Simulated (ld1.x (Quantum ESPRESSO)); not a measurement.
# PBE RRKJ dataset for Fe (Z = 26), scalar-relativistic all-electron reference.

* Element: iron
* Generator: ld1.x (Quantum ESPRESSO) 7.5
* Type: norm-conserving RRKJ (Kleinman–Bylander form)
* Functional: PBE
* Relativity: scalar-relativistic
* Frozen core: [Ne]
* Valence charge: 16
* Reference configuration: 3s2 3p6 3d6 4s2 4p0
* Partial waves: 3s (bound): rc 1.25 bohr; 3p (bound): rc 1.25 bohr; 3d (bound): rc 1.30 bohr
* Local potential: all-electron potential smoothed inside 1.05 bohr (lloc = -1)
* Core correction: none

Occupied shells without a wave of their own: 4s. They enter only through the test configuration that unscreens the potential.

All-electron outer shells of the reference configuration (PBE, scalar-relativistic, ld1.x):

| shell | level (eV) | outermost node (bohr) | outermost maximum (bohr) |
| --- | --- | --- | --- |
| 2s | -819.73 | 0.08 | 0.22 |
| 2p | -698.45 | – | 0.18 |
| 3s | -94.02 | 0.33 | 0.70 |
| 3p | -60.04 | 0.30 | 0.72 |
| 3d | -7.50 | – | 0.71 |
| 4s | -5.29 | 1.00 | 2.41 |
| 4p | -1.33 | 1.10 | 3.33 |

Calculated quality:

```json
{
  "Cutoffs needed": "100 Ry and 140 Ry (the cutoffs (Ry, on a coarse ladder) from which the occupation-weighted sum of valence levels, in a spherical-Bessel basis at the reference potential, stays within 10 and 1 mRy of its value at 400 Ry)",
  "Ghost test": "no extra level below or beside the all-electron valence levels (s, p, d, f tested) (spherical-Bessel basis up to 400 Ry, 20 bohr box)",
  "Largest excitation error": "-1050 meV (all-electron minus pseudo) for 3s2 3p6 3d5 4s0 4p0, out of 7 test configurations"
}
```

Generation and tests took about 1.5 s on one core of a shared server CPU.
